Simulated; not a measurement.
Computed with an electronic-structure code on PBE0-D4/def2-TZVP structures; ΔE is electronic, products minus reactants. CCSD(T)/CBS is the MP2 limit (def2-TZVPP, def2-QZVPP) plus CCSD(T) − MP2 in def2-TZVPP, frozen cores. Double bonds are as drawn, so ΔE can hold a change between cis and trans. Functionals use def2-TZVPP. def2 core potentials past Kr. For Te outer-core shells are correlated without core-valence functions, which leaves a few kJ/mol of doubt a bond. One conformer a species, not always the lowest.

Reaction (formal exchange of groups at a Te–Al bond): `CB[Te][AlH2]` + `C/N=C/S` → `CB[Te]C` + `[AlH2]/[N]=C\S`

`CB[Te][AlH2]`:

Cartesian coordinates in Å:
```
C -0.365 -0.932 -1.091
B -0.147 -1.402 0.370
Te 0.397 -0.203 2.075
Al 0.527 2.091 1.006
H -0.251 0.134 -1.286
H 0.330 -1.483 -1.739
H -1.363 -1.247 -1.421
H -0.273 -2.556 0.661
H 0.923 3.292 1.957
H 0.223 2.308 -0.532
```

`C/N=C/S`:

```xyz
9

C     0.769    0.622   -1.102
N    -0.501    0.302   -0.507
C    -0.502   -0.325    0.579
S    -2.016   -0.747    1.358
H     1.631    0.269   -0.517
H     0.819    0.184   -2.103
H     0.847    1.706   -1.224
H     0.407   -0.646    1.107
H    -1.453   -1.364    2.409
```

`CB[Te]C`:

```xyz
11

C     0.591    0.589   -1.340
B     1.452    0.104   -0.137
Te    0.711   -0.691    1.672
C    -1.396   -0.591    1.286
H     0.882    0.033   -2.240
H    -0.490    0.504   -1.220
H     0.833    1.636   -1.560
H     2.648    0.154   -0.166
H    -1.637   -1.203    0.421
H    -1.906   -0.978    2.166
H    -1.687    0.444    1.118
```

`[AlH2]/[N]=C\S`:

Cartesian coordinates in Å:
```
Al 0.732 1.150 -1.464
N 0.061 0.327 -0.074
C -0.402 -0.323 0.871
S -0.558 -2.090 0.852
H -0.274 1.628 -2.584
H 2.293 1.388 -1.488
H -0.760 0.125 1.808
H -1.092 -2.205 2.079
```

```
         level  ΔE (eV)
        r2SCAN    -0.19
CCSD/CBS(def2)    -0.13
```

Problem. What does CCSD(T)/CBS give? (An estimate is asked.)

Solution. Computed: -0.15 eV. The listed levels differ from it by -0.04, 0.02 eV.

Largest T1 diagnostic among the species: 0.015.

In def2-TZVPP, CCSD(T) changes the Hartree–Fock value by −0.13 eV (the triples alone add −0.02 eV) and MP2 changes it by −0.14 eV. From PBE to PBE0 (25 % exact exchange), in def2-TZVPP and without D4, ΔE moves by +0.08 eV.

CCSD(T)/CBS has its own doubt, a few kJ/mol and more with outer-core shells, so smaller differences from it don't rank the levels.

Wall times of runs on species here (8 to 11 atoms): PBE0-D4/def2-TZVPP single point (4 runs), 2.7 to 3.3 s each; MP2/def2-QZVPP single point (4 runs), 18 to 24 s each; PBE0-D4/def2-TZVP relaxation (4 runs), 23 to 31 s each; CCSD(T)/def2-TZVPP single point (4 runs), 56 s to 3 min each; PBE0-D4/def2-TZVP vibrational analysis (3 runs), 1.8 to 2.7 min each. They ran on 2 to 4 threads of Arm Neoverse V1 (where recorded). Some hosts were shared with other jobs. The program was a development build.
